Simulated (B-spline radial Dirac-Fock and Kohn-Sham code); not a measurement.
X-ray form factors of fermium in several charge states

Level of theory: Dirac-Fock orbitals of the configuration average with a finite nucleus; a radial atomic solver.

Configurations: Fm³⁸⁺ [Kr] 4d10 4f14 5s2; Fm³⁹⁺ [Kr] 4d10 4f14 5s1; Fm⁴⁰⁺ [Kr] 4d10 4f14; Fm⁴²⁺ [Kr] 4d10 4f12; Fm⁴⁵⁺ [Kr] 4d10 4f9. The first column is f₀ of Fm³⁸⁺, the others are differences from it.

| s (Å⁻¹) | Fm³⁸⁺ | Δ Fm³⁹⁺ | Δ Fm⁴⁰⁺ | Δ Fm⁴²⁺ | Δ Fm⁴⁵⁺ |
| --- | --- | --- | --- | --- | --- |
| 0 | 62.000 | -1.000 | -2.000 | -4.000 | -7.000 |
| 0.1 | 61.691 | -0.976 | -1.953 | -3.933 | -6.905 |
| 0.2 | 60.778 | -0.908 | -1.818 | -3.738 | -6.628 |
| 0.3 | 59.304 | -0.802 | -1.608 | -3.433 | -6.190 |
| 0.4 | 57.337 | -0.670 | -1.346 | -3.044 | -5.624 |
| 0.5 | 54.961 | -0.524 | -1.055 | -2.602 | -4.971 |
| 0.7 | 49.372 | -0.241 | -0.490 | -1.692 | -3.571 |
| 0.9 | 43.305 | -0.033 | -0.072 | -0.920 | -2.287 |
| 1.1 | 37.406 | +0.069 | +0.136 | -0.396 | -1.294 |
| 1.4 | 29.745 | +0.068 | +0.138 | -0.050 | -0.413 |

Values without a named source are computed, but for edge energies of neutral atoms, which are taken from tables.
